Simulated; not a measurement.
Gas-phase electronic energies from the program, PBE0-D4/def2-TZVP geometries. CCSD(T)/CBS is the MP2 limit (def2-TZVPP, def2-QZVPP) plus CCSD(T) − MP2 in def2-TZVPP, frozen cores. Functionals use def2-TZVPP. One conformer a species, not always the lowest.

Consider the redistribution: `B[Si](Cl)(Cl)Cl` + `[SiH3]OC1CO1` → `BC1CO1` + `[SiH3]O[Si](Cl)(Cl)Cl`.

| level | ΔE (kJ/mol) | difference from CCSD(T)/CBS |
| --- | --- | --- |
| r2SCAN-D4 | -200.9 | 4.5 |
| ωB97X-V | -194.7 | 10.7 |
| r2SCAN | -200.4 | 5.0 |
| HF/def2-TZVPP | -209.5 | -4.1 |
| CCSD(T)/def2-TZVPP | -201.3 | 4.1 |
| HF/def2-QZVPP | -212.6 | -7.2 |
| MP2/def2-QZVPP | -216.8 | -11.4 |
| SCS-MP2/def2-QZVPP | -212.8 | -7.4 |
| HF/CBS(def2) | -213.0 | -7.6 |
| MP2/CBS(def2) | -217.5 | -12.1 |
| CCSD(T)/CBS | -205.4 | 0 |

Largest T1 diagnostic among the species: 0.012.

From PBE to PBE0 (25 % exact exchange), in def2-TZVPP and without D4, ΔE moves by −8.4 kJ/mol.

CCSD(T)/CBS has its own doubt, a few kJ/mol and more with outer-core shells, so smaller differences from it don't rank the levels.

Wall-clock times of runs on species here: PBE0-D4/def2-TZVP vibrational analysis (2 runs), 64 to 77 s each. They ran on 2 to 4 threads of AMD EPYC 7R43 or Intel Xeon Platinum 8581C. Shared hosts; development build.
